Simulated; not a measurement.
The same path of C$_{2}$H$_{9}$BClN (14 atoms, charge 0, multiplicity 1) was run 3 times with different band settings. Lost on the way: B1–C2, N11–H14. Made: C2–H14.

The calculation used an electronic-structure code, RKS PBE0/def2-mTZVP.

Relaxed end points:

```xyz
14
Properties=species:S:1:pos:R:3
B 0.005 -0.350 0.374
C 0.043 0.451 1.757
H -0.840 0.288 2.386
H 0.929 0.209 2.359
H 0.088 1.526 1.565
C 1.271 -0.199 -0.588
H 1.210 -0.808 -1.497
H 1.367 0.838 -0.921
H 2.215 -0.449 -0.084
Cl -1.624 -0.040 -0.564
N -0.158 -1.944 0.731
H -0.272 -2.484 -0.125
H 0.648 -2.307 1.236
H -0.990 -2.095 1.298
```

```xyz
14
Properties=species:S:1:pos:R:3
B 0.029 -1.054 -0.824
C -0.159 0.544 2.884
H -0.611 0.615 3.873
H 0.899 0.803 2.950
H -0.661 1.233 2.206
C 1.425 -0.354 -0.888
H 2.241 -0.985 -0.525
H 1.663 -0.052 -1.913
H 1.424 0.565 -0.295
Cl -1.422 -0.165 -1.400
N -0.174 -2.341 -0.341
H -1.079 -2.785 -0.306
H 0.579 -2.917 -0.001
H -0.262 -0.473 2.507
```

Common settings: movable images 5; climbing image yes; optimiser quadratic models (default); start path through a guess of the saddle point; iteration limit 60; end points relaxed.

| run | spring | force threshold |
| --- | --- | --- |
| 1 | 5.0 eV/Å² | 0.03 eV/Å |
| 2 | 5.0 eV/Å² | 0.2 eV/Å |
| 3 | 0.5 eV/Å² | 0.03 eV/Å |

(1) What does each run give, and how far can it be trusted?

Results:

(1) Run 1: converged after 29 iterations, highest image 2.070 eV above the first end. The profile has 2 maxima (images 1, 4) with wells between them (image 2): this band takes more than one step, which may be the mechanism or a detour left from its start path. Neighbouring images differ by up to 2.3 eV, so the band resolves the path poorly. A vibrational analysis at the climbing image gives one clearly imaginary mode, 1477i cm⁻¹: a first-order saddle point.
Run 2: converged after 25 iterations, highest image 2.074 eV above the first end. The threshold of 0.2 eV/Å is loose, so the images may lie well off the minimum-energy path. The profile has 2 maxima (images 1, 4) with wells between them (image 2): this band takes more than one step, which may be the mechanism or a detour left from its start path. Neighbouring images differ by up to 2.4 eV, so the band resolves the path poorly. The order of the point at the top wasn't checked.
Run 3: converged after 25 iterations, highest image 2.070 eV above the first end. The profile has 2 maxima (images 1, 3) with wells between them (image 2): this band takes more than one step, which may be the mechanism or a detour left from its start path. Neighbouring images differ by up to 2.1 eV, so the band resolves the path poorly. Another band between the same ends (5 images) ends at a top of the same energy, where a vibrational analysis finds 1 clearly imaginary mode.
The orbitals stay closed-shell, which can raise the energy where a bond breaks towards radicals; this wasn't checked here.

Wall times: PBE0/def2-mTZVP relaxation (2 runs, 14 atoms), 31 to 38 s each; PBE0/def2-mTZVP vibrational analysis, 2.1 min; PBE0/def2-mTZVP path search (3 runs, 14 atoms), 4.4 to 5.1 min each. They ran on 4 threads of Arm Neoverse V1. Launch command: `dft run input.yaml --threads 4 --pin off --max-ram 5120MiB --backend cpu --events-out ev --progress --plain --runs-dir out`. The times give a sense of scale, and aren't a controlled comparison. The hosts were shared, and the program was a development build.
